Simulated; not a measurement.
`C[S][Hf]([F])([S]C)[S]C` + HCl → `C[S][Hf]([Cl])([S]C)[S]C` + H–F  (ligand exchange at the Hf–F bond)

Isolated molecules relaxed with PBE0-D4/def2-TZVP; ΔE leaves out vibrations. CCSD(T)/CBS is the MP2 limit (def2-TZVPP, def2-QZVPP) plus CCSD(T) − MP2 in def2-TZVPP, frozen cores. This one scheme is used for every species. DFT in def2-TZVPP. B3LYP here is the variant with VWN-RPA as its local correlation; programs differ in this. HSE06 is defined as in plane-wave codes. Elements past krypton have def2 core potentials. For Hf outer-core shells are correlated without core-valence functions, which leaves a few kJ/mol of doubt a bond. Each species was taken in one conformer, which may not be the lowest. Close contacts that the SMILES don't draw, and that count in the energies: H···Hf 2.72 Å in `C[S][Hf]([Cl])([S]C)[S]C`.

```
             level  ΔE (kcal/mol)  difference from CCSD(T)/CBS
       LDA (SPW92)            0.8                          1.7
            PBE-D4            2.1                          3.0
         revPBE-D4            2.2                          3.1
           BLYP-D4            4.5                          5.4
         r2SCAN-D4            1.4                          2.3
            B97M-V            1.9                          2.8
           PBE0-D4            0.2                          1.1
          B3LYP-D4            2.9                          3.8
        r2SCAN0-D4           -0.1                          0.8
          HSE06-D4            0.1                          1.0
          BHLYP-D4            1.4                          2.3
      CAM-B3LYP-D4            4.2                          5.1
           ωB97X-V            3.0                          3.9
           ωB97M-V            1.5                          2.4
            B2PLYP            1.8                          2.7
          PBE-QIDH           -1.9                         -1.0
               PBE            3.0                          3.9
            revPBE            3.7                          4.6
              BLYP            6.4                          7.3
            r2SCAN            1.6                          2.5
              PBE0            1.0                          1.9
             B3LYP            4.5                          5.4
           r2SCANh            1.0                          1.9
           r2SCAN0            0.2                          1.1
             HSE06            0.9                          1.8
           LC-ωPBE            3.7                          4.6
RPA@PBE/def2-TZVPP            0.2                          1.1
       HF/def2-SVP            4.5                          5.4
      MP2/def2-SVP            1.2                          2.1
     CCSD/def2-SVP            4.0                          4.9
  CCSD(T)/def2-SVP            3.4                          4.3
     HF/def2-TZVPP            3.2                          4.1
    MP2/def2-TZVPP           -4.1                         -3.2
SCS-MP2/def2-TZVPP           -1.6                         -0.7
   CCSD/def2-TZVPP            0.2                          1.1
     HF/def2-QZVPP            3.5                          4.4
    MP2/def2-QZVPP           -4.1                         -3.2
SCS-MP2/def2-QZVPP           -1.6                         -0.7
     MP2/CBS(def2)           -4.3                         -3.4
    CCSD/CBS(def2)            0.0                          0.9
       CCSD(T)/CBS           -0.9                            0
```

Largest T1 diagnostic among the species: 0.015.

Leaving LDA and LC-ωPBE aside and taking each functional with its dispersion term where it has one, the values spread over 6.4 kcal/mol, from PBE-QIDH to BLYP-D4. LDA lies −2.2 kcal/mol from PBE without D4. In def2-TZVPP, CCSD(T) changes the Hartree–Fock value by −3.9 kcal/mol (the triples alone add −0.9 kcal/mol) and MP2 changes it by −7.3 kcal/mol. From BLYP to BHLYP (50 % exact exchange), in def2-TZVPP and without D4, ΔE moves by −3.1 kcal/mol.

CCSD(T)/CBS has its own doubt, a few kJ/mol and more with outer-core shells, so smaller differences from it don't rank the levels.

Wall times of runs on species here (2 to 17 atoms): CCSD(T)/def2-QZVPP single point (2 runs), 0.75 to 0.95 s each on 2 threads; BHLYP-D4/def2-TZVPP single point (4 runs), 0.2 to 5.5 s each on 2 to 4 threads, plus one NVIDIA H100 GPU for 2 of the runs; CAM-B3LYP-D4/def2-TZVPP single point (4 runs), 0.2 to 6 s each on 2 to 4 threads, plus one NVIDIA H100 GPU for 2 of the runs; wB97X-V/def2-TZVPP single point (4 runs), 0.4 to 6.5 s each on 2 to 4 threads, plus one NVIDIA H100 GPU for 2 of the runs; wB97M-V/def2-TZVPP single point (4 runs), 0.55 to 7.5 s each on 2 to 4 threads, plus one NVIDIA H100 GPU for 2 of the runs; CCSD(T)/def2-TZVPP single point (4 runs), 0.25 to 30 s each on 2 to 4 threads, plus one NVIDIA H100 GPU for 2 of the runs. The processor was AMD EPYC 7R13 (where recorded). Some hosts and some GPUs were shared with other jobs. The program was a development build.
